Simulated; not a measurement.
CH3CuN2S⁻, that is Cu(NH3)(NCS) with one electron more, relaxed as a doublet with UKS PBE-D4/def2-SVPD, starting from the PBE-D4/def2-SVP geometry of the neutral singlet. Force threshold 0.02 eV/Å.

The highest occupied level of the relaxed charge -1 doublet lies above zero (up to 1.49 eV). By energy differences its removal costs 0.33 eV (each at its own geometry, to the charge 0 singlet, at PBE0-D4/def2-TZVPD). No other spin state of charge -1 was run.

Start:

```csv
atom,x (Å),y (Å),z (Å)
Cu1,-0.051,0.014,0.032
N2,-1.633,0.434,1.043
H3,-1.585,1.368,1.479
H4,-1.801,-0.236,1.809
H5,-2.485,0.430,0.461
N6,1.417,-0.377,-0.907
C7,2.407,-0.640,-1.537
S8,3.731,-0.993,-2.380
```

| step | energy (eV) | largest force component (eV/Å) | SCF passes |
| --- | --- | --- | --- |
| 1 | -59516.1607 | 1.512 | 62 |
| 2 | -59516.1878 | 0.642 | 40 |
| 3 | -59516.1981 | 0.093 | 40 |
| 4 | -59516.1982 | 0.012 | 42 |

Force components are those of the run's own axes.

End:

```xyz
8

Cu   -0.056    0.015    0.035
N    -1.646    0.438    1.051
H    -1.602    1.385    1.496
H    -1.821   -0.240    1.830
H    -2.514    0.434    0.465
N     1.442   -0.384   -0.923
C     2.425   -0.645   -1.549
S     3.771   -1.004   -2.406
```

By distances, no bond broke or formed. The bond that changes most is Cu1–N6, from 1.79 to 1.82 Å (atoms count from 1).

No frequencies were taken in this run, so the end may be a saddle point.

Hardware: 2 threads of AMD EPYC 7R13 on a shared host. Wall time 24 s.
